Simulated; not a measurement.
Ideal-gas functions of Br2HSn (`[Br][SnH][Br]`) radical at 500 K and 1 bar, from a frequency run at PBE0-D4/def2-TZVP.

Molar mass 279.53 g/mol, point group Cs (symmetry number 1), electronic degeneracy 2, moments of inertia 153.581, 644.383, 793.401 u Å². Harmonic wavenumbers (cm⁻¹, unscaled): 70, 242, 258, 455, 494, 1774.

Use S(trans) = R[1.5 ln M + 2.5 ln T − 1.1517]; rotational temperatures θ = 24.2544 K / I; S(rot) = R[ln(√π/σ · √(T³/θAθBθC)) + 1.5]; for each mode x = 1.438777 ν̃/T, S = R[x/(eˣ − 1) − ln(1 − e⁻ˣ)] and H = RT x/(eˣ − 1); 1 cm⁻¹ = 0.0119627 kJ/mol; R = 8.31446 J/(mol·K).

Problem. By hand: the entropy, in J/(mol·K).

Solution. Translation 189.9. Rotation: θ = 0.1579, 0.0376, 0.0306 K, giving 130.5. Vibration, mode by mode: 21.65, 11.49, 10.98, 6.64, 6.06, 0.31, in all 57.1. Electronic 5.8. Sum 383.3 J/(mol·K).

Problem. By hand: H − E and G − E in kJ/mol, counted from the electronic energy.

Solution. Zero-point energy ½ × 3293 × 0.0119627 = 19.7; thermal vibration 13.5; translation, rotation and pV give 4 RT = 16.6. H − E = 49.8 kJ/mol, and G − E = 49.8 − 500 × 383.3/1000 = -141.9 kJ/mol.

Vibration gives 15 % of the entropy, 21.7 J/(mol·K) of it from the mode under 150 cm⁻¹: soft modes count most, and the harmonic formula is weakest for them.

Wall-clock times of runs on this molecule (4 atoms): PBE0-D4/def2-TZVP relaxation, 35 s; PBE0-D4/def2-TZVP vibrational analysis, 52 s. They ran on 4 threads of Arm Neoverse V1. The hosts were shared, and the program was a development build.
